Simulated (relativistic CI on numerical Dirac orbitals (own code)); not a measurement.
**Energy levels of Rg¹⁰³⁺**

Calculated at this level of theory: Dirac-Coulomb-Breit CI, orbitals from a KLI potential per configuration, model QED, unscaled Slater integrals (own radial code, finite nucleus).

CI space (outside the closed core 1s2): 2s2 2p4, 2s 2p5, 2p6, 2s2 2p3 3s, 2s2 2p3 3p, 2s2 2p3 3d, 2p5 3s, 2s 2p4 3s, 2p5 3p, 2p5 3d, 2s2 2p3 4s, 2s 2p4 3p, 2s2 2p3 4p, 2s2 2p2 3s2, 2s2 2p3 4d, 2s2 2p3 4f, 2s 2p4 3d, 2s2 2p2 3s 3p, 2s2 2p3 5s, 2s2 2p2 3s 3d, 2s2 2p3 5p, 2s2 2p2 3p2, 2s2 2p3 5d, 2s2 2p3 5f, 2s2 2p3 5g, 2s2 2p2 3p 3d, 2s2 2p2 3d2, 2s 2p3 3s2, 2s 2p4 4s, 2s 2p4 4p, 2s 2p3 3s 3p, 2s 2p4 4d, 2s 2p4 4f, 2s 2p3 3s 3d, 2s 2p3 3p2, 2s 2p3 3p 3d. Levels of other configurations are missing.

The lowest level is 2s2 2p4 3P_2, with 67 % of that term; Hund's rules for 2s2 2p4 give 3P with J = 2, in agreement.

```csv
No.,Configuration,Term,J,E (eV),%,Next component (%),Landé g
1,2s2 2p4,3P,2,0.0,67,33 1D,1.251
2,2s2 2p4,1S,0,117.1,66,34 3P,
3,2s2 2p4,3P,1,10562.7,100,,1.429
4,2s2 2p4,1D,2,10572.5,67,33 3P,1.068
5,2s 2p5,3P°,2,11308.7,100,,1.404
6,2s 2p5,1P°,1,11471.2,66,34 3P°,1.099
7,2p3(2P°) 3s,3P°,2,18483.9,50,23 5S°,1.426
8,2p3(2P°) 3s,1P°,1,18501.3,33,28 3D°,1.077
9,2p3(2P°) 3p,3D,2,18709.8,26,22 1D,1.092
10,2p3(2P°) 3p,3P,1,18712.6,33,19 5P,1.410
11,2s2 2p4,3P,0,21265.1,66,33 1S,
12,2p3(2P°) 3p,3D,3,21768.0,52,23 5P,1.274
13,2p3(4S°) 3p,3P,1,21770.7,34,29 1P,1.277
14,2p3(2P°) 3p,3P,2,21823.0,46,22 1D,1.273
15,2p3(2D°) 3p,3P,0,21873.6,67,33 1S,
16,2s 2p5,3P°,0,21929.1,100,,
17,2p3(2P°) 3d,3D°,2,21962.6,33,28 3F°,1.002
18,2s 2p5,3P°,1,21970.0,66,34 1P°,1.193
19,2p3(2P°) 3d,3F°,3,21972.2,27,24 1F°,1.012
20,2p3(2P°) 3d,3D°,1,21982.8,37,27 3P°,1.013
21,2p3(2P°) 3d,3P°,0,21999.6,66,23 5D°,
22,2p3(2P°) 3d,3F°,4,22557.2,52,23 5D°,1.199
23,2p3(4S°) 3d,3D°,2,22577.9,33,28 3P°,1.179
24,2p3(2P°) 3d,3D°,3,22599.1,49,20 1F°,1.187
25,2p3(2P°) 3d,1P°,1,22626.4,31,30 3D°,1.098
26,2p6,1S,0,22858.9,99,,
27,2p3(2P°) 4s,3P°,2,28166.9,50,23 5S°,1.432
28,2p3(2P°) 4s,1P°,1,28172.5,33,28 3D°,1.071
29,2p3(2P°) 4p,3D,2,28256.5,26,22 1D,1.099
30,2p3(2P°) 4p,3P,1,28257.8,33,19 5P,1.403
31,2p3(4S°) 3s,5S°,2,29043.1,54,36 3D°,1.536
32,2p3(2D°) 3s,3D°,3,29055.2,100,,1.245
33,2p3(4S°) 3s,3S°,1,29064.9,56,44 3D°,1.254
34,2p3(2D°) 3s,1D°,2,29076.0,69,30 3D°,0.959
35,2p3(2P°) 3s,3P°,0,29176.2,100,,
36,2p3(2P°) 3s,3P°,1,29177.3,67,33 1P°,1.238
37,2p3(4S°) 3p,5P,1,29254.8,46,22 3D,1.589
38,2p3(2D°) 3p,3F,2,29257.7,33,29 3P,1.139
39,2p3(2D°) 3p,3F,3,29263.1,44,33 1F,1.023
40,2p3(2D°) 3p,3P,2,29373.9,45,21 1D,1.248
41,2p3(2P°) 3p,3D,1,29377.8,74,22 1P,0.570
42,2p3(2P°) 3p,3P,0,29480.2,51,26 1S,
43,2p3(2P°) 4p,3D,3,29508.6,51,23 5P,1.283
44,2p3(4S°) 4p,3P,1,29509.2,33,29 1P,1.285
45,2p3(2P°) 4p,3P,2,29531.3,43,21 1D,1.280
```

Energies count from the lowest computed level; ° marks odd parity. Percentages are summed over parent terms; the parents shown are those of the largest component, closed shells are left out there.

The mean weight of the leading LS term, summed over parents, in these 45 levels is 55 %, and that of the leading jj configuration (from the same eigenvectors) 99 %, so jj coupling describes them better and the LS labels are nominal.

At this charge energies of transitions that change n are usually good to better than 1 %, and those within a shell (Δn = 0) to a few per cent.

LS names give the leading component of a level, which can be under half, so a name can repeat, a term be missing and a line seem to break the LS rules.

Time and hardware: the run behind this needed 8.6 s on one thread (processor not recorded).
